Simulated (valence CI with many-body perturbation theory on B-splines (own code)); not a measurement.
# E1 line list for Og111+

Level of theory: configuration interaction combined with many-body perturbation theory (CI+MBPT): five valence electrons over a frozen Dirac-Fock core [He], a basis of 11 s, 11 p, 10 d, 8 f, 5 g, 2 h functions for each j, with the one-electron correlation potential Σ1 (screened to all orders), the two-electron term Σ2, the three-electron term Σ3, Breit, model QED; selected single and double excitations, second order for the rest, scaled by the run's own slope (own B-spline code, finite nucleus).

The last digits are not significant, and no measured levels were compared; by estimate large intervals hold to a few tenths of a per cent, small ones and those within an open d or f shell to about a per cent. Among the levels kept, up to 5000 cm⁻¹ of a level comes from second order outside the variational space, and about a tenth of that is noise between levels of different J, which matters for small intervals. The start configuration was taken from a lighter ion of the sequence.

Lines 101 to 150 of 600 in falling wavelength, among levels below 41807 eV, chosen from the strongest by gf and those to the six lowest levels. Wavelengths and rates use the calculated energies. Electric multipoles are in the length gauge, E1 and E2 with the static RPA response of the core. Weak lines are less certain than strong ones. Lines between different terms over intervals too small for the method are left out, as are lines whose strength nearly cancels. The highest levels of a list are the least certain.

Levels are named by their leading jj configuration (3d3/2^4 stands for four electrons in 3d with j = 3/2), which in mixed levels can hold well under half, so a name can repeat and another be missing. Letters in brackets count levels of one name in rising energy.

```csv
λ vac (Å),Upper,Lower,A (s⁻¹),log gf,Branch %
18.82,(2s 2p1/2^2 2p3/2 3p1/2) J=3/2 [b],(2s^2 2p1/2 2p3/2 3p1/2) J=5/2,7.49e+10,-1.80,0.0
18.20,(2s 2p1/2^2 2p3/2 3s) J=3/2 [b],(2s^2 2p1/2 2p3/2 3s) J=5/2,3.60e+10,-2.15,0.0
16.82,(2s 2p1/2^2 2p3/2^2) J=3/2,(2s^2 2p1/2 2p3/2^2) J=5/2,9.12e+10,-1.81,0.0
16.68,(2s 2p1/2^2 2p3/2^2) J=3/2,(2s^2 2p1/2 2p3/2^2) J=3/2,2.39e+10,-2.40,0.0
16.17,(2p1/2^2 2p3/2^3) J=3/2,(2s 2p1/2 2p3/2^3) J=5/2,1.59e+11,-1.60,0.0
15.62,(2p1/2^2 2p3/2^3) J=3/2,(2s 2p1/2 2p3/2^3) J=3/2 [a],3.62e+10,-2.28,0.0
15.44,(2s 2p1/2^2 2p3/2 3d5/2) J=3/2,(2s 2p1/2^2 2p3/2 3p3/2) J=3/2 [b],4.98e+10,-2.15,0.0
13.25,(2s^2 2p1/2^2 5d3/2) J=3/2,(2s^2 2p1/2^2 5p1/2) J=1/2,2.16e+13,0.36,2.7
13.21,(2s^2 2p1/2^2 5p3/2) J=3/2,(2s^2 2p1/2^2 5s) J=1/2,2.23e+13,0.37,11.3
13.08,(2s^2 2p1/2 2p3/2 3d5/2) J=3/2 [b],(2s^2 2p1/2 2p3/2 3p3/2) J=1/2 [b],1.31e+12,-0.87,0.0
13.04,(2s^2 2p1/2 2p3/2 3d5/2) J=1/2,(2s^2 2p1/2 2p3/2 3p3/2) J=1/2 [b],1.49e+12,-1.12,0.0
13.02,(2s^2 2p1/2 2p3/2 3d5/2) J=3/2 [a],(2s^2 2p1/2 2p3/2 3p3/2) J=3/2 [b],9.41e+11,-1.02,0.0
13.01,(2s^2 2p1/2 2p3/2 3d5/2) J=3/2 [a],(2s^2 2p1/2 2p3/2 3p3/2) J=5/2 [b],1.01e+11,-1.99,0.0
13.01,(2s^2 2p1/2 2p3/2 3d5/2) J=5/2 [a],(2s^2 2p1/2 2p3/2 3p3/2) J=3/2 [b],1.02e+11,-1.81,0.0
13.01,(2s^2 2p1/2 2p3/2 3d5/2) J=5/2 [a],(2s^2 2p1/2 2p3/2 3p3/2) J=5/2 [b],7.91e+11,-0.92,0.0
12.93,(2s 2p1/2^2 2p3/2 3d5/2) J=5/2,(2s 2p1/2^2 2p3/2 3p3/2) J=5/2 [a],1.11e+12,-0.78,0.0
12.88,(2s 2p1/2^2 2p3/2 3d5/2) J=7/2,(2s 2p1/2^2 2p3/2 3p3/2) J=5/2 [a],2.18e+12,-0.36,0.0
12.84,(2s 2p1/2^2 2p3/2 3d5/2) J=3/2,(2s 2p1/2^2 2p3/2 3p3/2) J=1/2 [a],9.84e+11,-1.01,0.0
12.73,(2s^2 2p1/2 2p3/2 3d5/2) J=5/2 [b],(2s^2 2p1/2 2p3/2 3p3/2) J=3/2 [b],2.12e+12,-0.51,0.0
12.73,(2s^2 2p1/2 2p3/2 3d5/2) J=5/2 [b],(2s^2 2p1/2 2p3/2 3p3/2) J=5/2 [b],3.07e+11,-1.35,0.0
12.71,(2s^2 2p1/2 2p3/2 3d5/2) J=7/2 [b],(2s^2 2p1/2 2p3/2 3p3/2) J=5/2 [b],2.33e+12,-0.35,0.0
12.71,(2s^2 2p1/2^2 3d5/2) J=5/2,(2s^2 2p1/2^2 3p3/2) J=3/2,2.94e+12,-0.37,0.0
12.68,(2s 2p1/2^2 2p3/2 3d5/2) J=9/2,(2s 2p1/2^2 2p3/2 3p3/2) J=7/2,2.91e+12,-0.15,39.6
12.63,(2s 2p1/2^2 2p3/2 3d5/2) J=3/2,(2s 2p1/2^2 2p3/2 3p3/2) J=5/2 [a],2.71e+11,-1.59,0.0
12.53,(2s^2 2p1/2 2p3/2 3d5/2) J=7/2 [a],(2s^2 2p1/2 2p3/2 3p3/2) J=7/2,9.93e+10,-1.73,0.2
12.53,(2s^2 2p1/2 2p3/2 3d5/2) J=7/2 [a],(2s^2 2p1/2 2p3/2 3p3/2) J=5/2 [a],3.00e+12,-0.25,6.4
12.49,(2s 2p1/2^2 2p3/2 3d5/2) J=5/2,(2s 2p1/2^2 2p3/2 3p3/2) J=3/2 [a],1.73e+12,-0.62,0.0
12.48,(2s^2 2p1/2 2p3/2 3d5/2) J=9/2,(2s^2 2p1/2 2p3/2 3p3/2) J=7/2,3.08e+12,-0.14,32.7
12.37,(2s^2 2p1/2^2 7p1/2) J=1/2,(2s^2 2p1/2 2p3/2 3d3/2) J=3/2 [a],3.03e+12,-0.86,0.8
12.33,(2s^2 2p1/2 2p3/2 3d5/2) J=3/2 [b],(2s^2 2p1/2 2p3/2 3p3/2) J=5/2 [b],1.58e+11,-1.84,0.0
12.30,(2s^2 2p1/2 2p3/2 3d5/2) J=1/2,(2s^2 2p1/2 2p3/2 3p3/2) J=3/2 [b],1.99e+11,-2.05,0.0
12.29,(2s^2 2p1/2^2 7p1/2) J=1/2,(2s^2 2p1/2^2 6d3/2) J=3/2,2.69e+13,0.09,6.7
12.26,(2s^2 2p1/2 2p3/2 3d5/2) J=3/2 [a],(2s^2 2p1/2 2p3/2 3p3/2) J=1/2 [a],1.78e+12,-0.79,0.0
12.26,(2s^2 2p1/2 2p3/2 3d5/2) J=3/2 [a],(2s^2 2p1/2 2p3/2 3p3/2) J=3/2 [a],2.21e+11,-1.70,0.0
12.26,(2s^2 2p1/2 2p3/2 3d5/2) J=5/2 [a],(2s^2 2p1/2 2p3/2 3p3/2) J=3/2 [a],2.09e+12,-0.55,0.0
12.24,(2s^2 2p1/2^2 7s) J=1/2,(2s^2 2p1/2^2 6p3/2) J=3/2,4.11e+13,0.27,9.0
12.22,(2s^2 2p1/2 2p3/2 3d5/2) J=3/2 [a],(2s^2 2p1/2 2p3/2 3p3/2) J=5/2 [a],6.08e+10,-2.26,0.0
12.22,(2s^2 2p1/2 2p3/2 3d5/2) J=5/2 [a],(2s^2 2p1/2 2p3/2 3p3/2) J=7/2,5.74e+10,-2.11,0.0
12.22,(2s^2 2p1/2 2p3/2 3d5/2) J=5/2 [a],(2s^2 2p1/2 2p3/2 3p3/2) J=5/2 [a],3.84e+10,-2.29,0.0
12.21,(2s 2p1/2^2 2p3/2 3d5/2) J=3/2,(2s 2p1/2^2 2p3/2 3p3/2) J=3/2 [a],1.75e+12,-0.81,0.0
12.14,(2s 2p1/2^2 2p3/2 3d5/2) J=5/2,(2s 2p1/2^2 2p3/2 3p3/2) J=7/2,9.82e+10,-1.89,0.0
12.10,(2s 2p1/2^2 2p3/2 3d5/2) J=7/2,(2s 2p1/2^2 2p3/2 3p3/2) J=7/2,7.49e+11,-0.88,0.0
11.98,(2s^2 2p1/2 2p3/2 3d5/2) J=5/2 [b],(2s^2 2p1/2 2p3/2 3p3/2) J=7/2,4.78e+10,-2.21,0.0
11.97,(2s^2 2p1/2 2p3/2 3d5/2) J=5/2 [b],(2s^2 2p1/2 2p3/2 3p3/2) J=5/2 [a],5.82e+11,-1.12,0.0
11.95,(2s^2 2p1/2 2p3/2 3d5/2) J=7/2 [b],(2s^2 2p1/2 2p3/2 3p3/2) J=7/2,6.79e+11,-0.93,0.0
11.95,(2s^2 2p1/2 2p3/2 3d5/2) J=7/2 [b],(2s^2 2p1/2 2p3/2 3p3/2) J=5/2 [a],2.95e+10,-2.30,0.0
11.66,(2s^2 2p1/2 2p3/2 3d5/2) J=3/2 [b],(2s^2 2p1/2 2p3/2 3p3/2) J=1/2 [a],2.67e+11,-1.66,0.0
11.66,(2s^2 2p1/2 2p3/2 3d5/2) J=3/2 [b],(2s^2 2p1/2 2p3/2 3p3/2) J=3/2 [a],1.50e+12,-0.91,0.0
11.63,(2s^2 2p1/2 2p3/2 3d5/2) J=1/2,(2s^2 2p1/2 2p3/2 3p3/2) J=1/2 [a],1.03e+12,-1.38,0.0
11.63,(2s^2 2p1/2 2p3/2 3d5/2) J=1/2,(2s^2 2p1/2 2p3/2 3p3/2) J=3/2 [a],5.46e+11,-1.65,0.0
```

Timing: the calculation behind this took 81 s (wall time) on one thread of Arm Neoverse V1. The host was shared, so the time is rough.
